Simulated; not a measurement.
Results of a calculation; reference values are marked as such.
Ho4+, 63 electrons, occupied as [Kr] 4d10 4f9 5s2 5p5 5d1 (not the ground configuration). Level of theory: scalar-relativistic Kohn-Sham, Wu-Cohen GGA, spin-polarised, spherical densities, point nucleus; open shells are filled with parallel spins first (spin-orbit coupling, left out, can overturn this in heavy ions) (a radial shooting solver on a logarithmic mesh with Libxc functionals).

Normalised radial functions P(r) = r R(r), r in bohr:

r	5s down	5p up
0.001821	0.0796	0.0034
0.002448	0.0981	0.0056
0.003291	0.1188	0.0092
0.004424	0.1403	0.0150
0.005948	0.1597	0.0245
0.007997	0.1721	0.0392
0.01075	0.1700	0.0617
0.01446	0.1434	0.0940
0.01944	0.0827	0.1370
0.02613	-0.0161	0.1869
0.03513	-0.1400	0.2307
0.04723	-0.2472	0.2421
0.06351	-0.2663	0.1842
0.08538	-0.1307	0.0314
0.1148	0.1421	-0.1857
0.1543	0.3760	-0.3417
0.2075	0.3069	-0.2629
0.279	-0.1282	0.0925
0.3751	-0.5492	0.4649
0.5043	-0.4208	0.4427
0.678	0.2749	-0.0787
0.9115	0.9368	-0.7171
1.226	1.0461	-0.9965
1.648	0.6790	-0.8005
2.215	0.2643	-0.4036
2.978	0.0578	-0.1209
4.004	0.0060	-0.0193
5.384	0.0002	-0.0013
7.238	0.0000	0.0000

5s down: eigenvalue -97.366 eV, 4 radial nodes at r = 0.0251, 0.0995, 0.259, 0.612 bohr, <r> = 1.22 bohr, 90 % of the charge inside 1.75 bohr. 5p up: eigenvalue -73.759 eV, 3 radial nodes at r = 0.0894, 0.262, 0.655 bohr, <r> = 1.39 bohr, 90 % of the charge inside 2.00 bohr.

Time and hardware: the calculation behind this needed 0.25 s on one thread (processor not recorded).
